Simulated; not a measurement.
Input for the program:
Input:
```yaml
crystal:
  periodic: [false, false, false]
  atoms:
    - {symbol: N, position_ang: [0.00000000, 0.00000000, -1.09822042]}
    - {symbol: N, position_ang: [0.00000000, 0.00000000, 0.54911021]}
basis:
  gaussian:
    orbitals: pcseg-1.json
hamiltonian:
  xc: pbe
scf: {lower_state_search: off}
magnetization: {spin_polarized: true}
```
The basis file holds pcseg-1 in the JSON format of the Basis Set Exchange.

Task: Estimate the number of basis functions that PBE/pcseg-1 returns for this input.

Result: 28

The N–N bond is stretched to 1.5 times its usual length. The run ended on the solution without spin polarization (S² = 0), and whether a broken-symmetry state lies lower was not checked.

Task: Give the total energy of this solution at the level PBE/pcseg-1.

Result: -109.141808 Ha
